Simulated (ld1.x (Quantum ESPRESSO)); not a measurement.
**How hard is this tantalum RRKJ potential?**

- Element: Ta
- Generator: ld1.x (Quantum ESPRESSO) 7.5
- Type: norm-conserving RRKJ (Kleinman–Bylander form)
- Functional: PBE
- Relativity: scalar-relativistic
- Frozen core: [Kr] 4d10 4f14
- Valence charge: 13
- Reference configuration: 5s2 5p6 5d3 6s0 6p0 (charge +2)
- Partial waves: 5s (bound): rc 1.75 bohr; 5d (bound): rc 1.55 bohr; 5p (bound): rc 1.35 bohr
- Local potential: the p channel
- Core correction: a·sin(br)/r model core, default radius (core density twice the valence density)
- rho0: 0.005

The pseudo-atom Hamiltonian at the reference potential is diagonalised in spherical Bessel functions j_l(qr) that vanish at 20 bohr, with q² up to the cutoff. All-electron valence levels (Ry): 5s -6.5086, 6s -1.3548, 5d -1.3459, 5p -4.0391, 6p -0.9218.

Q: How do the lowest levels (Ry) of each channel move with the cutoff, and are there ghosts?

A:

```csv
cutoff (Ry),s #1,s #2,d #1,d #2,p #1,p #2,f #1,Σ f·Δε (mRy)
8,-5.8444,-1.3240,-1.0858,-0.4134,-3.5339,-0.8376,-0.3219,5140.2
18,-6.0927,-1.3449,-1.3201,-0.4606,-3.9349,-0.9128,-0.3250,1534.3
35,-6.4695,-1.3844,-1.3368,-0.4639,-4.0022,-0.9193,-0.3255,326.8
60,-6.5086,-1.3898,-1.3449,-0.4653,-4.0356,-0.9243,-0.3255,24.4
100,-6.5086,-1.3903,-1.3459,-0.4655,-4.0386,-0.9246,-0.3256,2.9
160,-6.5086,-1.3904,-1.3459,-0.4655,-4.0391,-0.9246,-0.3256,0.3
400,-6.5086,-1.3904,-1.3460,-0.4655,-4.0391,-0.9246,-0.3256,0.0
```

Result: no extra level below or beside the all-electron valence levels (s, d, p, f tested); 10 mRy is reached at 90 Ry and 1 mRy at 120 Ry.

Its largest configuration-test error is +619 meV.

Run time: the calculation behind this needed 2.4 s of wall time on one thread (processor not recorded).
